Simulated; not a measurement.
C6H16BN can be A, `BN(C(C)C)C(C)C`, or B, `CC(C)B(N)C(C)C`.

Program: an electronic-structure code. Geometries: PBE0-D4/def2-TZVP. ΔE: electronic, gas phase. CCSD(T)/CBS adds triple-zeta CCSD(T) − MP2 to the extrapolated MP2 energy (def2 sets, frozen cores). DFT in def2-TZVPP. B3LYP here is the variant with VWN-RPA as its local correlation; programs differ in this. Each species was taken in one conformer, which may not be the lowest.

(1) Which is lower in electronic energy at CCSD(T)/CBS, and by how much? (Best estimate.)

(2) Give E(B) − E(A) in kcal/mol with CCSD(T)/def2-SVP, B3LYP-D4, MP2/def2-TZVPP, BLYP-D4, LDA (SPW92), CCSD(T)/def2-TZVPP, PBE-D4. (Estimate.)

Largest T1 diagnostic: 0.011.

Results:

(1) The program gave: B, by 21.6 kcal/mol.

(2) Computed: CCSD(T)/def2-SVP -17.4, B3LYP-D4 -21.6, MP2/def2-TZVPP -21.7, BLYP-D4 -20.8, LDA (SPW92) -20.0, CCSD(T)/def2-TZVPP -20.9, PBE-D4 -22.4. None reverses the order clearly.

The D4 term adds +1.1 kcal/mol with B3LYP and +0.6 kcal/mol with PBE0; it sums over pairs of atoms, weighted by their polarisabilities, and B3LYP, whose exchange is more repulsive, gets the larger term. Leaving LDA and LC-ωPBE aside and taking each functional with its dispersion term where it has one, the values, not all of them listed here, spread over 2.9 kcal/mol, from B97M-V to BLYP-D4. LDA lies +3.0 kcal/mol from PBE without D4.

Wall times of runs on species here (24 atoms): PBE0-D4/def2-TZVPP single point (2 runs), 2.6 to 3.4 s each; LC-wPBE/def2-TZVPP single point (2 runs), 3.6 to 3.9 s each; BLYP-D4/def2-TZVPP single point (2 runs), 2.8 to 6.5 s each; CCSD(T)/def2-TZVPP single point (2 runs), 26 to 49 s each. They ran on one NVIDIA H100 GPU, with 4 threads of AMD EPYC 7R13 (where recorded). Some hosts and some GPUs were shared, and the program was a development build.
